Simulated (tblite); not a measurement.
Compound: C6H9O2 (doublet state).
Z-matrix (Å and degrees, GFN2-xTB geometry), rows numbered from 1:
```
C 
C   1  1.5252
C   2  1.5214  1  112.30
O   2  1.4392  1  110.48  3   118.44
C   4  1.3185  2  116.24  1    66.20
C   5  1.4826  4  138.29  2   162.61
C   5  1.3709  4  150.50  2    30.72
O   7  1.2102  5  152.64  6   175.34
H   1  1.0880  2  110.08  3   -59.63
H   1  1.0860  2  109.72  3    60.38
H   1  1.0877  2  110.21  3  -179.96
H   2  1.0992  1  109.30  3  -122.85
H   3  1.0867  2  110.16  1   178.07
H   3  1.0870  2  109.90  1    58.40
H   3  1.0859  2  109.91  1   -61.79
H   6  1.0857  5  119.06  7  -104.63
H   6  1.0871  5  119.80  7   110.82
```

Level: GFN2-xTB in tblite, geometry and Hessian alike; calculated harmonic values, unscaled, isolated species. The method is semi-empirical: single wavenumbers can be off by several per cent or more. One conformer, not necessarily the lowest. Open shells enter through the occupations alone, without spin polarisation, and single modes of such species can be off by tens of per cent.

Harmonic wavenumbers (cm⁻¹): 27.0, 92.4, 103.7, 164.0, 174.7, 220.0, 301.3, 321.6, 386.3, 454.6, 470.4, 511.3, 703.0, 818.8, 839.9, 910.0, 924.0, 944.4, 957.7, 972.6, 1007.6, 1124.6, 1134.4, 1161.8, 1182.8, 1299.8, 1310.2, 1395.7, 1403.8, 1408.2, 1471.4, 1480.1, 1482.4, 1491.9, 1499.2, 1986.0, 2887.6, 2971.6, 2994.4, 3038.7, 3044.6, 3049.3, 3052.5, 3055.5, 3060.0.

A = 3994, B = 1229, C = 1052 MHz; mass 113.060 u (most abundant isotopes); point group C1, symmetry number 1; spin multiplicity 2.

Q: What is the zero-point energy?

A: ½Σν̃ = 29646 cm⁻¹ = 84.76 kcal/mol.

Q: Give the ideal-gas entropy at 298.15 K and 1 bar in the rigid-rotor, harmonic-oscillator model (classical rotation).

A: Translation 40.11, rotation 28.52, vibration 27.48, spin (R ln 2) 1.38: S = 97.5 cal/(mol K).

Q: And Cp and H(298.15 K) − H(0)?

A: Cp = 34.70 cal/(mol K), of which vibrations give 26.76 (their classical limit is 45 R = 89.4); H(298.15 K) − H(0) = 6.54 kcal/mol without the zero-point energy, 4.17 from vibrations.

Q: Which modes carry the vibrational entropy at 298.15 K?

A: 27.0 cm⁻¹: 6.04; 92.4 cm⁻¹: 3.61; 103.7 cm⁻¹: 3.38; 164.0 cm⁻¹: 2.50; 174.7 cm⁻¹: 2.38; 220.0 cm⁻¹: 1.96 cal/(mol K); the other 39 give 7.61 together.

Q: Blend soft modes into free rotors: weight 1/[1 + (100 cm⁻¹/ν̃)⁴] for the oscillator and the rest for a rotor with moment μB/(μ + B), μ = h/(8π²ν), B = 10⁻⁴⁴ kg m². What vibrational entropy results?

A: 24.95 cal/(mol K) in place of 27.48, which changes −T·S at 298.15 K by +0.76 kcal/mol.

Q: How do the functions run with temperature in this model?

A: 
```tsv
T (K)	S (cal/(mol K))	Cp (cal/(mol K))	H − H(0) (kcal/mol)	G − H(0) (kcal/mol)	ln q(vib)
100	70.1	18.2	1.29	-5.73	1.95
200	85.4	26.5	3.54	-13.54	4.44
300	97.7	34.9	6.60	-22.71	6.84
500	119.3	50.5	15.20	-44.46	11.45
800	146.8	66.2	32.91	-84.52	17.98
1000	162.3	73.1	46.87	-115.46	22.03
```

q(vib) and H(0) count from the zero-point level.

Hindered rotation and anharmonicity are outside this model. Other conformers, if any are populated, would add a mixing term that is left out. The structure is chiral; the term R ln 2 for an equal mix with its mirror image is left out.

Run time: the GFN2-xTB harmonic vibrations run behind this (17 atoms in its input) took 0.5 s on one thread of Arm Neoverse V1, with a peak memory of 0.18 GiB. The host was shared with other jobs, which can slow a run.
